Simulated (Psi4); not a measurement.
C$_{5}$H$_{4}$ (SMILES C#CC=C=C), singlet, at a GFN2-xTB geometry.

Here is a job for Psi4.
```
memory 2 GB

molecule mol {
0 1
C     2.272536    0.675986    0.362508
C     1.288233    0.099900   -0.011839
C     0.145817   -0.595665   -0.466987
C    -1.071217   -0.265037   -0.129753
C    -2.276169    0.059855    0.202251
H     3.130405    1.181524    0.691418
H     0.329604   -1.437287   -1.125271
H    -2.857479    0.759822   -0.377736
H    -2.757736   -0.354288    1.074512
}

set {
  basis sto-3g
  reference rks
}

energy('pbe')
print_variables()
```

What does this run give for the nuclear repulsion energy, total energy, dipole moment, number of basis functions?


* **nuclear repulsion energy**: 125.1461 Eh
* **total energy**: -190.1505 Eh
* **dipole moment**: 0.54 D
* **number of basis functions**: 29
